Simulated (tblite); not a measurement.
Compound: C7H6FO (doublet state).
SMILES with atom numbers: `[OH:1][CH2:2][c:3]1[cH:4][c:5][cH:6][cH:7][c:8]1[F:9]` (hydrogens: H10 on O1; H11, H12 on C2; H13 on C4; H14 on C6; H15 on C7)

A start from a force field or distance geometry was refined with tblite 0.8.0, GFN2-xTB geometry optimisation, gas phase. Values at the start:

```csv
coordinate,start
O1–C2,1.425 Å
O1–H10,0.973 Å
C2–C3,1.519 Å
C2–H11,1.087 Å
C3–C4,1.390 Å
C3–C8,1.401 Å
C4–C5,1.399 Å
C4–H13,1.091 Å
C5–C6,1.389 Å
C6–C7,1.395 Å
C6–H14,1.095 Å
C7–C8,1.387 Å
C7–H15,1.088 Å
C8–F9,1.333 Å
O1–C2–C3,109.7°
C2–C3–C8,120.1°
C3–C4–C5,120.4°
C3–C8–C7,120.9°
C3–C8–F9,120.1°
C4–C3–C8,119.0°
C4–C5–C6,119.8°
C5–C6–C7,120.3°
O1–C2–C3–C4,48°
```

**Question.** How do these coordinates change at the GFN2-xTB level?

**Answer.** 
| coordinate | GFN2-xTB (Å or °) | change |
| --- | --- | --- |
| C4–C5 | 1.362 | -0.037 |
| C5–C6 | 1.364 | -0.025 |
| O1–C2 | 1.402 | -0.023 |
| C8–F9 | 1.355 | +0.022 |
| C6–H14 | 1.078 | -0.017 |
| C3–C8 | 1.390 | -0.011 |
| C4–H13 | 1.080 | -0.011 |
| C7–H15 | 1.079 | -0.009 |
| C2–H11 | 1.096 | +0.009 |
| O1–H10 | 0.964 | -0.009 |
| C2–C3 | 1.510 | -0.009 |
| C3–C4 | 1.397 | +0.007 |
| C7–C8 | 1.382 | -0.005 |
| C6–C7 | 1.393 | -0.002 |
| C4–C5–C6 | 125.6 | +5.8 |
| O1–C2–C3 | 113.9 | +4.2 |
| C5–C6–C7 | 117.0 | -3.3 |
| C3–C4–C5 | 117.9 | -2.5 |
| C3–C8–C7 | 123.2 | +2.3 |
| C3–C8–F9 | 118.5 | -1.6 |
| C4–C3–C8 | 117.5 | -1.5 |
| C2–C3–C8 | 121.2 | +1.1 |
| O1–C2–C3–C4 | 21 | -27 |

The energy falls by 17.0 kJ/mol over 82 L-BFGS steps, the largest force on an atom goes from 2.34 to 0.009 eV/Å, and the atoms move by 0.230 Å rms after alignment. The bond that changes most is C4–C5 (ends: carbon bonded to 2 C and H; carbon bonded to 2 C), which shortens by 0.037 Å. Bonds longer at the end by more than 0.005 Å: 4 of 15; shorter: 9. Among the dihedrals that turn most is O1–C2–C3–C4, from 48° to 21°. Rotational constants go from 2538, 1507, 982.7 to 2608, 1491, 964.4 MHz.

Time: 0.5 s of wall time. Hardware: Arm Neoverse V1, one thread, shared host.

Its GFN2-xTB frequencies are all real (lowest 57 cm⁻¹). 2 starts were optimised and ended at 0.00 and 1.34 kcal/mol (GFN2-xTB); the lowest of these is shown.

One conformer stands for the species.

The numbers are calculated, not measured.
